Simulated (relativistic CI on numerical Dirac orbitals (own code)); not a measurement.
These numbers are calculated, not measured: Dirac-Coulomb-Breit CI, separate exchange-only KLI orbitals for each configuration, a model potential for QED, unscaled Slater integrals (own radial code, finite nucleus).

The strongest absorption lines from the ground level of an ion, among the configurations computed and to levels below about 549 eV (vacuum wavelength in Å, gf): 27.992 (0.17), 28.502 (2.9), 34.549 (0.25).

Problem. Which ion is it?
A. Es⁵⁹⁺
B. Rf⁶⁴⁺
C. Ac⁴⁹⁺
D. Es⁵⁷⁺

Solution. A. Es⁵⁹⁺ has 40 electrons and the ground level 4s²4p⁶4d⁴ ³P0; the strongest line goes to 4s²4p⁶4d³4f ³D°1. The pattern of lines fixes the number of electrons, and along that sequence the line energies rise steadily with the charge (about as its square where n changes within one kind of shell, about linearly where n is kept but much faster in heavy ions where fine structure, which grows about as Z⁴, sets the gap, and irregularly where shells cross), which fixes Z. Configurations outside the model, such as inner-shell arrays, can give stronger lines. At this charge energies of transitions that change n are usually good to better than 1 %, and those within a shell (Δn = 0) to a few per cent.

LS names give the leading component of a level, which can be under half, so a name can repeat, a term be missing and a line seem to break the LS rules.

Timing: the calculation behind this took 1.5 s of wall time on one thread of Intel Xeon Platinum 8375C (Ice Lake). The host was shared with other jobs, which can slow a run.
